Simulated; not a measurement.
W I, configuration [Kr] 4d10 4f14 5s2 5p4 5d6 6s2 (not the ground configuration). Calculated with a radial shooting solver on a logarithmic mesh with Libxc functionals: Dirac Kohn-Sham, OLYP, spin-unpolarised, spherical densities, finite nucleus; open shells are shared between the two j in proportion to 2j + 1; Fermi nuclear charge, rms radius 5.3658 fm.

Unscreened Slater integrals over Kohn-Sham orbitals (cm^-1). Large and small components are both included. Empty in this configuration: 6p1/2.

\begin{tabular}{lr}
integral & value \\ \hline
F0(5d5/2,5d5/2) & 103960 \\
F2(5d5/2,5d5/2) & 52488 \\
F4(5d5/2,5d5/2) & 34200 \\
F0(5d5/2,6s1/2) & 75619 \\
G2(5d5/2,6s1/2) & 21213 \\
F0(5d5/2,5d3/2) & 106000 \\
F2(5d5/2,5d3/2) & 53580 \\
G2(5d5/2,5d3/2) & 53524 \\
G4(5d5/2,5d3/2) & 34917 \\
F0(5d5/2,4f7/2) & 137130 \\
F2(5d5/2,4f7/2) & 30422 \\
F4(5d5/2,4f7/2) & 14117 \\
G1(5d5/2,4f7/2) & 11370 \\
G3(5d5/2,4f7/2) & 9952.9 \\
G5(5d5/2,4f7/2) & 7767.3 \\
F0(5d5/2,6p1/2) & 55051 \\
G3(5d5/2,6p1/2) & 7510.1 \\
F0(6s1/2,6s1/2) & 64411 \\
F0(6s1/2,5d3/2) & 76310 \\
G2(6s1/2,5d3/2) & 19825 \\
F0(6s1/2,4f7/2) & 85395 \\
G3(6s1/2,4f7/2) & 2357.3 \\
F0(6s1/2,6p1/2) & 50502 \\
G1(6s1/2,6p1/2) & 28870 \\
F0(5d3/2,5d3/2) & 108150 \\
F2(5d3/2,5d3/2) & 54828 \\
F0(5d3/2,4f7/2) & 141890 \\
F2(5d3/2,4f7/2) & 32674 \\
G3(5d3/2,4f7/2) & 10967 \\
G5(5d3/2,4f7/2) & 8533.1 \\
F0(5d3/2,6p1/2) & 55323 \\
G1(5d3/2,6p1/2) & 9615.5 \\
F0(4f7/2,4f7/2) & 334330 \\
F2(4f7/2,4f7/2) & 161750 \\
F4(4f7/2,4f7/2) & 102070 \\
F6(4f7/2,4f7/2) & 73603 \\
F0(4f7/2,6p1/2) & 58848 \\
G4(4f7/2,6p1/2) & 933.55 \\
F0(6p1/2,6p1/2) & 42845 \\
\end{tabular}

Timing: the calculation behind this took 0.18 s of wall time on one thread (processor not recorded).
